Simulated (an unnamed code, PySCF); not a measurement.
Input for PySCF:
```python
from pyscf import gto, scf, mp

mol = gto.M(
    atom='''
O     1.388537   -0.515906    0.010510
B     0.209087   -0.077686    0.001583
O    -1.001727   -0.924521   -0.018052
O    -0.155217    1.354380    0.009295
H    -1.790947   -0.381496   -0.001788
H    -1.107236    1.458305   -0.020149
''',
    basis='sto-3g',
    charge=-1,
    spin=0,
    verbose=4,
)

mf = scf.RHF(mol)
mf.kernel()

pt = mp.MP2(mf, frozen=4)
pt.kernel()
print('E(MP2) = %.10f' % pt.e_tot)
```

Task: Give the equivalent unnamed-code input.

Result: One answer among several that fit: 
Unnamed-code input:
```yaml
crystal:
  periodic: [false, false, false]
  atoms:
    - {symbol: O, position_ang: [1.38853713, -0.51590583, 0.01051031]}
    - {symbol: B, position_ang: [0.20908749, -0.07768568, 0.00158265]}
    - {symbol: O, position_ang: [-1.00172711, -0.92452147, -0.01805196]}
    - {symbol: O, position_ang: [-0.15521681, 1.35437970, 0.00929466]}
    - {symbol: H, position_ang: [-1.79094674, -0.38149600, -0.00178848]}
    - {symbol: H, position_ang: [-1.10723642, 1.45830523, -0.02014885]}
basis:
  gaussian:
    orbitals: STO-3G
total_charge: -1
magnetization: {spin_polarized: false}
correlation: {method: mp2, electrons: outside_noble_gas}
accuracy: high
```

Both were run: PySCF gave -247.159947 Eh and the unnamed code -247.159947 Eh, 0.000 mEh apart.
